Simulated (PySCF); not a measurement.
# Electron correlation in Sg⁷⁸⁺ (seaborgium, charge +78)

Starting occupation: [Ar] 3d10. All numbers are calculated (PySCF 2.14, X2C-1e with screened-nucleus spin-orbit coupling, Gaussian nucleus, in an even-tempered Gaussian basis (15 s from 31 bohr⁻², ratio 2.8; 13 p from 41 bohr⁻², ratio 2.8; 8 d from 41 bohr⁻², ratio 2.8; 3 f from 140 bohr⁻², ratio 3)). Frozen: [Ne]; 18 electrons correlated; the 60 highest virtual spinors left out.

MP2 pair energies summed by pair of shells (mhartree):

```
       pair   energy  share (%)
3d3/2-3d5/2  -186.73       26.6
3d5/2-3d5/2  -132.03       18.8
3d5/2-3p3/2   -68.91        9.8
3d3/2-3d3/2   -58.00        8.3
3d3/2-3p3/2   -47.84        6.8
3d5/2-3p1/2   -33.39        4.7
3d5/2-3s1/2   -32.22        4.6
3p1/2-3p3/2   -29.76        4.2
3p3/2-3p3/2   -27.63        3.9
3d3/2-3s1/2   -22.37        3.2
3d3/2-3p1/2   -22.17        3.2
3p3/2-3s1/2   -18.02        2.6
3p1/2-3s1/2   -11.07        1.6
3p1/2-3p1/2    -7.46        1.1
3s1/2-3s1/2    -5.36        0.8
```

Total MP2 correlation energy: -702.98 mhartree.

At this charge the one-electron X2C treatment keeps the bare 1/r₁₂, with no two-electron picture change or Breit term. The effect here is smaller than on the frozen 1s shell.
